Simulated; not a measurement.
All-electron atom: Ho LXV in [He] 2s1 (the NIST ground configuration).

All-electron calculation, scalar-relativistic Kohn-Sham, SCAN, spin-polarised, spherical densities, finite nucleus; open shells are filled with parallel spins first (spin-orbit coupling, left out, can overturn this in heavy ions); meta-GGA in the generalised Kohn-Sham scheme; Fermi nuclear charge, rms radius 5.2022 fm. Program: a radial shooting solver on a logarithmic mesh with Libxc functionals.

Energy parts (hartree):
| part | energy |
|---|---|
| total | -5328.1506 |
| kinetic | 6076.6031 |
| electron-nucleus | -11479.3143 |
| Hartree | 127.7175 |
| exchange-correlation | -53.1568 |

Orbitals (lengths in bohr, moments of r in powers of bohr; <r^-3> diverges for s and p1/2):
orbital  occ.  eigenvalue (hartree)      <r^4>  <r^-3>      <r>
1s up       1             -2321.735  9.008e-07       -  0.02063
1s down     1             -2320.967  8.988e-07       -  0.02064
2s up       1             -575.9790  0.0001137       -  0.08372

The highest occupied level is 2s up at -15673.2 eV. For comparison, the ionisation energy in NIST's Atomic Spectra Database is 15745.8 eV (theoretical). In exact Kohn-Sham theory the highest level is minus the ionisation energy, but local and semilocal functionals leave it too shallow, through self-interaction and a potential that decays too fast; potentials with the right tail come closer. Spin moment in Bohr magnetons: 1.

Cost: the run behind this took 0.37 s (wall time) on one thread (processor not recorded).
